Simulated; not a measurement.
All-electron atom: Mc in [Rn] 5f14 6d10 7s2 7p3 (a chosen configuration; the ground configuration is not known).

Calculated with a radial shooting solver on a logarithmic mesh with Libxc functionals: scalar-relativistic Kohn-Sham, PBEsol, spin-unpolarised, spherical densities, point nucleus.

Energy parts (eV):
total: -1378153.85
kinetic: 1924080.81
electron-nucleus: -3766336.90
Hartree: 483445.70
exchange-correlation: -19343.47

Orbitals (lengths in bohr, moments of r in powers of bohr):
| orbital | occ. | eigenvalue (eV) | <r^2> | <1/r> |
|---|---|---|---|---|
| 1s | 2 | -209131.6 | 0.0001247 | 209.4 |
| 2s | 2 | -43209.46 | 0.001811 | 49.08 |
| 2p | 6 | -31402.94 | 0.001990 | 32.55 |
| 3s | 2 | -11650.50 | 0.01192 | 17.16 |
| 3p | 6 | -8522.733 | 0.01491 | 12.76 |
| 3d | 10 | -6808.145 | 0.01282 | 11.41 |
| 4s | 2 | -3378.153 | 0.05331 | 7.432 |
| 4p | 6 | -2371.417 | 0.06982 | 5.819 |
| 4d | 10 | -1720.147 | 0.07545 | 5.187 |
| 4f | 14 | -1129.224 | 0.06770 | 4.817 |
| 5s | 2 | -905.6136 | 0.2035 | 3.519 |
| 5p | 6 | -569.0213 | 0.2811 | 2.797 |
| 5d | 10 | -329.2202 | 0.3580 | 2.393 |
| 6s | 2 | -179.4825 | 0.8146 | 1.624 |
| 5f | 14 | -111.6395 | 0.4979 | 1.972 |
| 6p | 6 | -85.7591 | 1.297 | 1.229 |
| 6d | 10 | -21.6511 | 2.475 | 0.8808 |
| 7s | 2 | -18.9335 | 4.654 | 0.6333 |
| 7p | 3 | -4.2428 | 12.37 | 0.3841 |

The highest occupied level is 7p at -4.243 eV. Summed over all electrons, <r^2> = 95.69 bohr^2, which gives a Langevin (diamagnetic) susceptibility term of -75.8 x 10^-6 cm^3/mol.

Run time: the calculation behind this took 0.31 s on one thread of Arm Neoverse N1. The host was shared, so the time is rough.
